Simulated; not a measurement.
Relaxation of C2H6Cl2Si (intended: SMILES ClCC[SiH2]Cl; flat 2D drawing with 0.05 A of noise). Method: PBE0/def2-TZVP, restricted as run.

Input:
```yaml
crystal:
  periodic: [false, false, false]
  atoms:
    - { symbol: Cl, position_ang: [-3.615, -0.0257, 0.0071] }
    - { symbol: C, position_ang: [-1.8591, 0.0802, 0.0777] }
    - { symbol: C, position_ang: [0.0321, 0.0448, 0.0078] }
    - { symbol: Si, position_ang: [1.8331, -0.0028, 0.0105] }
    - { symbol: Cl, position_ang: [3.6323, -0.0537, -0.0314] }
    - { symbol: H, position_ang: [-1.8168, -1.0811, 0.0408] }
    - { symbol: H, position_ang: [-1.8167, 1.1409, -0.0858] }
    - { symbol: H, position_ang: [-0.0175, -1.0628, -0.0221] }
    - { symbol: H, position_ang: [-0.0167, 1.1063, 0.0027] }
    - { symbol: H, position_ang: [1.7802, 1.4476, -0.0148] }
    - { symbol: H, position_ang: [1.8639, -1.5937, 0.0074] }
basis:
  gaussian: { orbitals: def2-TZVP }
hamiltonian:
  xc: pbe0
magnetization:
  spin_polarized: false
relax:
  f_tol: 0.004
  max_steps: 150
  escape_saddle: false
```

Output:

```
[...]
mean field -35083.99658607 eV, -1289.3130937510 hartree, gradient 7.7e-6 eV, S^2 0.000000; 0 other end points of the search recorded, 0 dependent functions left out
the calculation of the forces begins
reference -35083.99661881 eV, -1289.3130949541 hartree; 33, 33 occupied and 176, 176 virtual orbitals, 1428 factors
relax step  26: F+E_penalty+E_count = -35083.99658607 eV  Δ(F+E_penalty+E_count) = -2.402e-3 eV  max|allowed force component| = 1.181e-1 eV/Å  Δτ_max = 0.0737 Å  (30 SCF iters, accepted)
these checks for a lower state are left out or cut short: starts, cluster_reference, orbital_swaps, neighbouring_geometries, increment
integrals: 0.16 GiB planned
1428 factors; their error is unknown
mean field: 1.37 GiB planned
mean field -35084.00067986 eV, -1289.3132441951 hartree, gradient 8.3e-6 eV, S^2 0.000000; 0 other end points of the search recorded, 0 dependent functions left out
the calculation of the forces begins
reference -35084.00071266 eV, -1289.3132454003 hartree; 33, 33 occupied and 176, 176 virtual orbitals, 1428 factors
relax step  27: F+E_penalty+E_count = -35084.00067986 eV  Δ(F+E_penalty+E_count) = -4.094e-3 eV  max|allowed force component| = 9.099e-2 eV/Å  Δτ_max = 0.0987 Å  (30 SCF iters, accepted)
these checks for a lower state are left out or cut short: starts, cluster_reference, orbital_swaps, neighbouring_geometries, increment
integrals: 0.16 GiB planned
1428 factors; their error is unknown
mean field: 1.37 GiB planned
mean field evaluation 224: about -35084.0032 eV, gradient 7.4e-6 eV
mean field -35084.00315189 eV, -1289.3133350405 hartree, gradient 7.5e-6 eV, S^2 0.000000; 0 other end points of the search recorded, 0 dependent functions left out
the calculation of the forces begins
reference -35084.00318488 eV, -1289.3133362529 hartree; 33, 33 occupied and 176, 176 virtual orbitals, 1428 factors
relax step  28: F+E_penalty+E_count = -35084.00315189 eV  Δ(F+E_penalty+E_count) = -2.472e-3 eV  max|allowed force component| = 1.471e-1 eV/Å  Δτ_max = 0.0748 Å  (30 SCF iters, accepted)
these checks for a lower state are left out or cut short: starts, cluster_reference, orbital_swaps, neighbouring_geometries, increment
integrals: 0.16 GiB planned
1428 factors; their error is unknown
mean field: 1.37 GiB planned
mean field -35084.00553382 eV, -1289.3134225749 hartree, gradient 7.3e-6 eV, S^2 0.000000; 0 other end points of the search recorded, 0 dependent functions left out
the calculation of the forces begins
reference -35084.00556692 eV, -1289.3134237914 hartree; 33, 33 occupied and 176, 176 virtual orbitals, 1428 factors
relax step  29: F+E_penalty+E_count = -35084.00553382 eV  Δ(F+E_penalty+E_count) = -2.382e-3 eV  max|allowed force component| = 1.390e-1 eV/Å  Δτ_max = 0.0600 Å  (31 SCF iters, accepted)
these checks for a lower state are left out or cut short: starts, cluster_reference, orbital_swaps, neighbouring_geometries, increment
integrals: 0.16 GiB planned
1428 factors; their error is unknown
mean field: 1.37 GiB planned
mean field -35084.00766194 eV, -1289.3135007818 hartree, gradient 7.8e-6 eV, S^2 0.000000; 0 other end points of the search recorded, 0 dependent functions left out
the calculation of the forces begins
reference -35084.00769502 eV, -1289.3135019973 hartree; 33, 33 occupied and 176, 176 virtual orbitals, 1428 factors
relax step  30: F+E_penalty+E_count = -35084.00766194 eV  Δ(F+E_penalty+E_count) = -2.128e-3 eV  max|allowed force component| = 8.747e-2 eV/Å  Δτ_max = 0.0787 Å  (30 SCF iters, accepted)
these checks for a lower state are left out or cut short: starts, cluster_reference, orbital_swaps, neighbouring_geometries, increment
integrals: 0.16 GiB planned
1428 factors; their error is unknown
mean field: 1.37 GiB planned
mean field -35084.00876783 eV, -1289.3135414223 hartree, gradient 7.6e-6 eV, S^2 0.000000; 0 other end points of the search recorded, 0 dependent functions left out
the calculation of the forces begins
reference -35084.00880085 eV, -1289.3135426359 hartree; 33, 33 occupied and 176, 176 virtual orbitals, 1428 factors
relax step  31: F+E_penalty+E_count = -35084.00876783 eV  Δ(F+E_penalty+E_count) = -1.106e-3 eV  max|allowed force component| = 5.835e-2 eV/Å  Δτ_max = 0.0505 Å  (30 SCF iters, accepted)
these checks for a lower state are left out or cut short: starts, cluster_reference, orbital_swaps, neighbouring_geometries, increment
integrals: 0.16 GiB planned
1428 factors; their error is unknown
mean field: 1.37 GiB planned
mean field -35084.00896190 eV, -1289.3135485545 hartree, gradient 7.5e-6 eV, S^2 0.000000; 0 other end points of the search recorded, 0 dependent functions left out
the calculation of the forces begins
reference -35084.00899492 eV, -1289.3135497679 hartree; 33, 33 occupied and 176, 176 virtual orbitals, 1428 factors
relax step  32: F+E_penalty+E_count = -35084.00896190 eV  Δ(F+E_penalty+E_count) = -1.941e-4 eV  max|allowed force component| = 4.111e-2 eV/Å  Δτ_max = 0.0075 Å  (32 SCF iters, accepted)
these checks for a lower state are left out or cut short: starts, cluster_reference, orbital_swaps, neighbouring_geometries, increment
integrals: 0.16 GiB planned
1428 factors; their error is unknown
mean field: 1.37 GiB planned
mean field evaluation 256: about -35084.0089 eV, gradient 3.8e-1 eV
mean field -35084.00906200 eV, -1289.3135522329 hartree, gradient 7.5e-6 eV, S^2 0.000000; 0 other end points of the search recorded, 0 dependent functions left out
the calculation of the forces begins
reference -35084.00909501 eV, -1289.3135534462 hartree; 33, 33 occupied and 176, 176 virtual orbitals, 1428 factors
relax step  33: F+E_penalty+E_count = -35084.00906200 eV  Δ(F+E_penalty+E_count) = -1.001e-4 eV  max|allowed force component| = 8.213e-3 eV/Å  Δτ_max = 0.0042 Å  (32 SCF iters, accepted)
these checks for a lower state are left out or cut short: starts, cluster_reference, orbital_swaps, neighbouring_geometries, increment
integrals: 0.16 GiB planned
1428 factors; their error is unknown
mean field: 1.37 GiB planned
mean field -35084.00905698 eV, -1289.3135520485 hartree, gradient 7.5e-6 eV, S^2 0.000000; 0 other end points of the search recorded, 0 dependent functions left out
the calculation of the forces begins
reference -35084.00909000 eV, -1289.3135532619 hartree; 33, 33 occupied and 176, 176 virtual orbitals, 1428 factors
relax step  34: F+E_penalty+E_count = -35084.00905698 eV  Δ(F+E_penalty+E_count) = +5.017e-6 eV  max|allowed force component| = 1.855e-2 eV/Å  Δτ_max = 0.0021 Å  (32 SCF iters, rejected (line search))
these checks for a lower state are left out or cut short: starts, cluster_reference, orbital_swaps, neighbouring_geometries, increment
integrals: 0.16 GiB planned
1428 factors; their error is unknown
mean field: 1.37 GiB planned
mean field -35084.00906881 eV, -1289.3135524832 hartree, gradient 7.5e-6 eV, S^2 0.000000; 0 other end points of the search recorded, 0 dependent functions left out
the calculation of the forces begins
reference -35084.00910183 eV, -1289.3135536966 hartree; 33, 33 occupied and 176, 176 virtual orbitals, 1428 factors
relax step  35: F+E_penalty+E_count = -35084.00906881 eV  Δ(F+E_penalty+E_count) = -6.813e-6 eV  max|allowed force component| = 1.807e-3 eV/Å  Δτ_max = 0.0010 Å  (32 SCF iters, accepted)
integrals: 0.16 GiB planned
1428 factors; their error is unknown
mean field: 1.37 GiB planned
mean field evaluation 288: about -35083.9128 eV, gradient 1.5e-1 eV
mean field -35084.00906881 eV, -1289.3135524832 hartree, gradient 7.5e-6 eV, S^2 0.000000; 1 other end points of the search recorded, 0 dependent functions left out
the calculation of the forces begins
reference -35084.00910183 eV, -1289.3135536966 hartree; 33, 33 occupied and 176, 176 virtual orbitals, 1428 factors
Total energy: -35084.00910183 eV, -1289.3135536966 hartree
Atom 0 at    -1.534977    -0.392363     1.751212 Å, force    -0.000237     0.000113     0.000219 eV/Å
Atom 1 at    -1.431664    -0.224927    -0.024349 Å, force     0.001807     0.001336    -0.001765 eV/Å
Atom 2 at    -0.200838     0.546122    -0.452318 Å, force    -0.001383    -0.001286     0.001156 eV/Å
Atom 3 at     1.450234    -0.195889     0.058906 Å, force    -0.000392    -0.000052    -0.000939 eV/Å
Atom 4 at     2.144872     0.606131     1.818822 Å, force     0.000338     0.000128     0.000151 eV/Å
Atom 5 at    -1.431568    -1.238284    -0.425835 Å, force    -0.000012    -0.000014     0.000815 eV/Å
Atom 6 at    -2.349405     0.272712    -0.336995 Å, force     0.000140    -0.000991    -0.000199 eV/Å
Atom 7 at    -0.197676     0.601006    -1.548763 Å, force     0.000368     0.000354     0.000165 eV/Å
Atom 8 at    -0.250711     1.577024    -0.089479 Å, force    -0.000043     0.000424     0.000413 eV/Å
Atom 9 at     2.467362     0.113722    -0.975739 Å, force    -0.000056    -0.000203     0.000021 eV/Å
Atom 10 at     1.334171    -1.665255     0.224438 Å, force    -0.000530     0.000191    -0.000039 eV/Å
Dipole moment:    -0.198353     0.014141    -0.619007 e Å
```

Vibrations at the relaxed geometry, end of the output:

```
Atom 3 at     1.450233    -0.195889     0.058906 Å, force    -0.000208    -0.000110    -0.000920 eV/Å
Atom 4 at     2.144872     0.606131     1.818822 Å, force     0.000234     0.000125     0.000114 eV/Å
Atom 5 at    -1.431568    -1.238284    -0.425835 Å, force     0.000019     0.000064     0.000790 eV/Å
Atom 6 at    -2.349405     0.272712    -0.336995 Å, force     0.000155    -0.001001    -0.000253 eV/Å
Atom 7 at    -0.197676     0.601006    -1.548763 Å, force     0.000378     0.000361     0.000215 eV/Å
Atom 8 at    -0.250711     1.577024    -0.089479 Å, force    -0.000223     0.000290     0.000477 eV/Å
Atom 9 at     2.467362     0.113723    -0.975739 Å, force    -0.000039    -0.000258    -0.000028 eV/Å
Atom 10 at     1.334171    -1.665255     0.224438 Å, force    -0.000571     0.000206    -0.000009 eV/Å
Dipole moment:    -0.198350     0.014144    -0.619002 e Å
Vibrations: 48.53 74.57 171.01 214.21 348.35 521.22 579.39 653.43 683.26 725.78 759.08 888.84 933.92 950.21 1031.23 1132.87 1188.95 1299.41 1324.24 1427.01 1486.89 2235.78 2242.73 3038.67 3088.99 3101.41 3146.54 cm⁻¹, zero-point energy 2.064119 eV
```

Outcome: the intended bonds are there; minimum. Another start of this set ends 0.090 eV lower at this level (same bonds; that end against this one: another conformation, Cl–C–C–Si torsions 179° against 60°; C1). Bonds are judged by distance (1.2 times the sum of covalent radii, 1.32 for bridging hydrogen, 1.5 where pieces are held stiffly; atoms across a flat four-ring of two O, N, S or halogen bridges, and doubly bridged s-block atoms, are not joined).
